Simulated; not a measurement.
Dispersion coefficients C6 (hartree bohr^6) between ground-configuration atoms and ions, from the Casimir-Polder integral (3/pi) of alpha_A(iw) alpha_B(iw). All-electron calculation, scalar-relativistic Kohn-Sham, exchange-only LDA, spin-polarised, spherical densities, finite nucleus; open shells are filled with parallel spins first (spin-orbit coupling, left out, can overturn this in heavy ions); Fermi nuclear charge, rms radius of each element as measured or else 0.836 A^(1/3) + 0.57 fm. Program: a radial shooting solver on a logarithmic mesh with Libxc functionals. Response by self-consistent Sternheimer equations with the Hartree and adiabatic exchange-only LDA kernel, the relativistic mass of each level held fixed and spin-orbit coupling left out. For heavy and open-shell atoms this level of theory can miss by tens of per cent.

C6       Pt    Au+   Hg2+   Tl3+   Pb4+   Bi5+   At7+   Rn8+
Pt    402.8
Au+   204.4  113.1
Hg2+  135.3  78.42  55.83
Tl3+  97.50  58.34  42.32  32.52
Pb4+  74.17  45.41  33.40  25.94  20.87
Bi5+  58.59  36.49  27.13  21.25  17.22  14.29
At7+  39.49  25.19  19.03  15.10  12.36  10.35  7.605
Rn8+  33.33  21.45  16.29  12.99  10.68  8.976  6.635  5.803

Static polarisabilities (bohr^3): Pt ([Xe] 4f14 5d9 6s1) 41.26, Au+ ([Xe] 4f14 5d10) 15.04, Hg2+ ([Xe] 4f14 5d10) 8.439, Tl3+ ([Xe] 4f14 5d10) 5.507, Pb4+ ([Xe] 4f14 5d10) 3.917, Bi5+ ([Xe] 4f14 5d10) 2.948, At7+ ([Xe] 4f14 5d10) 1.860, Rn8+ ([Xe] 4f14 5d10) 1.533. The combination rule 2 Ca Cb / ((alpha_b/alpha_a) Ca + (alpha_a/alpha_b) Cb) gives 65.15 for Pt-Pb4+, against 74.17 from the integral.

Run times: 8 timed runs behind this needed 1.5 to 1.9 s of wall time each (median 1.6 s), on one thread (processor not recorded).
